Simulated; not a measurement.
The numbers below are computed, except where a source is named.
At+, 84 electrons, occupied as [Hg] 6p4.

Level of theory: scalar-relativistic Kohn-Sham, SCAN, spin-polarised, spherical densities, finite nucleus; open shells are filled with parallel spins first (spin-orbit coupling, left out, can overturn this in heavy ions); meta-GGA in the generalised Kohn-Sham scheme; Fermi nuclear charge, rms radius 5.5391 fm (a radial shooting solver on a logarithmic mesh with Libxc functionals).

Energy parts (eV):
total: -622136.56
kinetic: 710305.86
electron-nucleus: -1557728.44
Hartree: 236508.75
exchange-correlation: -11222.73

Orbitals (lengths in bohr, moments of r in powers of bohr; r(max) is where P^2 peaks):
orbital  occ.  eigenvalue (eV)   <1/r>    r(max)       <r^4>
1s up       1        -95976.94   107.2  0.009300   2.956e-07
1s down     1        -95976.90   107.2  0.009300   2.956e-07
2s up       1        -17439.59   25.24   0.05428  0.00004195
2s down     1        -17439.56   25.24   0.05428  0.00004195
2p up       3        -14834.10   21.86   0.04555  0.00003572
2p down     3        -14834.07   21.86   0.04555  0.00003572
3s up       1        -4276.186   9.350    0.1531    0.001492
3s down     1        -4276.158   9.350    0.1531    0.001492
3p up       3        -3533.237   8.378    0.1540    0.001698
3p down     3        -3533.203   8.378    0.1540    0.001698
3d up       5        -2807.288   7.829    0.1258    0.001309
3d down     5        -2807.250   7.829    0.1258    0.001309
4s up       1        -1021.320   4.038    0.3434     0.03173
4s down     1        -1021.281   4.038    0.3435     0.03173
4p up       3        -776.9589   3.615    0.3633     0.04290
4p down     3        -776.9243   3.615    0.3633     0.04290
4d up       5        -503.4588   3.256    0.3683     0.05653
4d down     5        -503.4091   3.256    0.3683     0.05652
4f up       7        -205.4440   2.882    0.3280     0.08110
4f down     7        -205.3697   2.882    0.3280     0.08107
5s up       1        -198.5693   1.734    0.7365      0.6936
5s down     1        -198.5394   1.732    0.7365      0.6953
5p up       3        -128.2560   1.497    0.8200       1.190
5p down     3        -128.2817   1.496    0.8208       1.186
5d up       5         -49.3965   1.170    0.9606       3.442
5d down     5         -49.2271   1.175    0.9609       3.311
6s up       1         -29.1369  0.6615     1.713       26.89
6s down     1         -27.4845  0.6750     1.694       25.34
6p up       3         -15.5300  0.5165     2.108       69.88
6p down     1         -13.7525  0.5124     2.113       76.42

The highest occupied level is 6p down at -13.753 eV. The density falls to 0.001 e/bohr^3 at r = 4.30 bohr. Spin moment in Bohr magnetons: 2. For comparison, the ionisation energy in NIST's Atomic Spectra Database is 17.88 eV (semi-empirical). In exact Kohn-Sham theory the highest level is minus the ionisation energy, but local and semilocal functionals leave it too shallow, through self-interaction and a potential that decays too fast; potentials with the right tail come closer.

Timing: the calculation behind this took 0.48 s of wall time on one thread (processor not recorded).
